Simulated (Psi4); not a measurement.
C6H12BO2, charge +1, singlet, geometry from GFN2-xTB (a state made from the parent by changing its charge); SVWN/STO-3G (Psi4).

Here is a job for Psi4.
```
memory 2 GB

molecule mol {
1 1
  C     1.492026    1.213490   -0.644701
  C     0.793425   -0.056765   -0.211461
  C     1.321262   -1.269179   -0.939925
  O     1.208058   -0.248026    1.266404
  B     0.081728    0.017069    1.778382
  O    -1.087043    0.273300    1.366875
  C    -0.809524    0.053403   -0.138852
  C    -1.543795   -1.224302   -0.481788
  C    -1.403011    1.252106   -0.838926
  H     2.565422    1.086214   -0.524448
  H     1.186312    2.069587   -0.049962
  H     1.288777    1.413631   -1.693242
  H     0.937767   -2.199159   -0.533756
  H     2.405486   -1.287845   -0.862986
  H     1.053653   -1.204028   -1.991749
  H    -2.601751   -1.093802   -0.266060
  H    -1.437389   -1.444668   -1.540523
  H    -1.184073   -2.069120    0.098695
  H    -0.984702    2.189357   -0.487526
  H    -1.232937    1.166585   -1.909418
  H    -2.475626    1.273196   -0.663248
}

set basis sto-3g
set reference rks

energy('svwn')
print_variables()
```

Q: Predict the main parts of the log of this Psi4 run.

A: 
```
   => Loading Basis Set <=

    Name: STO-3G
    Role: ORBITAL
    Keyword: BASIS

         ---------------------------------------------------------
                                   SCF
               by Justin Turney, Rob Parrish, Andy Simmonett
                          and Daniel G. A. Smith
                              RKS Reference
         ---------------------------------------------------------

  ==> Geometry <==

    Molecular point group: c1
    Full point group: C1

    Geometry (in Angstrom), charge = 1, multiplicity = 1:

       Center              X                  Y                   Z               Mass
    ------------   -----------------  -----------------  -----------------  -----------------
         C            1.487641971926     1.212574336957    -0.740097214117    12.000000000000
         C            0.789040971926    -0.057680663043    -0.306857214117    12.000000000000
         C            1.316877971926    -1.270094663043    -1.035321214117    12.000000000000
         O            1.203673971926    -0.248941663043     1.171007785883    15.994914619570
         B            0.077343971926     0.016153336957     1.682985785883    11.009305360000
         O           -1.091427028074     0.272384336957     1.271478785883    15.994914619570
         C           -0.813908028074     0.052487336957    -0.234248214117    12.000000000000
         C           -1.548179028074    -1.225217663043    -0.577184214117    12.000000000000
         C           -1.407395028074     1.251190336957    -0.934322214117    12.000000000000
         H            2.561037971926     1.085298336957    -0.619844214117     1.007825032230
         H            1.181927971926     2.068671336957    -0.145358214117     1.007825032230
         H            1.284392971926     1.412715336957    -1.788638214117     1.007825032230
         H            0.933382971926    -2.200074663043    -0.629152214117     1.007825032230
         H            2.401101971926    -1.288760663043    -0.958382214117     1.007825032230
         H            1.049268971926    -1.204943663043    -2.087145214117     1.007825032230
         H           -2.606135028074    -1.094717663043    -0.361456214117     1.007825032230
         H           -1.441773028074    -1.445583663043    -1.635919214117     1.007825032230
         H           -1.188457028074    -2.070035663043     0.003298785883     1.007825032230
[...]
   @DF-RKS iter   3:  -403.54528084448930   -2.44878e-01   1.59178e-03 DIIS/ADIIS
   @DF-RKS iter   4:  -403.55038371980015   -5.10288e-03   4.89370e-04 DIIS/ADIIS
   @DF-RKS iter   5:  -403.55084866565295   -4.64946e-04   1.25646e-04 DIIS/ADIIS
   @DF-RKS iter   6:  -403.55089333854914   -4.46729e-05   2.28686e-05 DIIS
   @DF-RKS iter   7:  -403.55089488490125   -1.54635e-06   6.79728e-06 DIIS
   @DF-RKS iter   8:  -403.55089497474330   -8.98420e-08   8.76972e-07 DIIS
  Energy and wave function converged.

  ==> Post-Iterations <==

   Electrons on quadrature grid:
      Ntotal   =   67.9999788466 ; deviation = -2.115e-05

    Orbital Energies [Eh]
    ---------------------

    Doubly Occupied:

[...]
      34A     -0.407664

    Virtual:

[...]
    Final Occupation by Irrep:
              A
    DOCC [    34 ]
    NA   [    34 ]
    NB   [    34 ]

  @DF-RKS Final Energy:  -403.55089497474330

   => Energetics <=

    Nuclear Repulsion Energy =            487.0057268356108011
    One-Electron Energy =               -1504.2162890467545822
    Two-Electron Energy =                 669.3876443928750177
    DFT Exchange-Correlation Energy =     -55.7279771564745658
    Empirical Dispersion Energy =           0.0000000000000000
    VV10 Nonlocal Energy =                  0.0000000000000000
    Total Energy =                       -403.5508949747433007

Computation Completed

Properties will be evaluated at   0.000000,   0.000000,   0.000000 [a0]

Properties computed using the SCF density matrix

 Multipole Moments:

 ------------------------------------------------------------------------------------
     Multipole            Electronic (a.u.)      Nuclear  (a.u.)        Total (a.u.)
 ------------------------------------------------------------------------------------

 L = 1.  Multiply by 2.5417464519 to convert [e a0] to [Debye]
 Dipole X            :          0.5789565           -0.5716439            0.0073125
 Dipole Y            :          0.1209150           -0.1193886            0.0015264
 Dipole Z            :         12.5978866          -12.4388157            0.1590709
 Magnitude           :                                                    0.1592462

 ------------------------------------------------------------------------------------

  Variable Map:
  ----------------------------------------------------------------------------
[...]
  Array Variable Map:
  ----------------------------------------------------------------------------
[...]
[...]
```
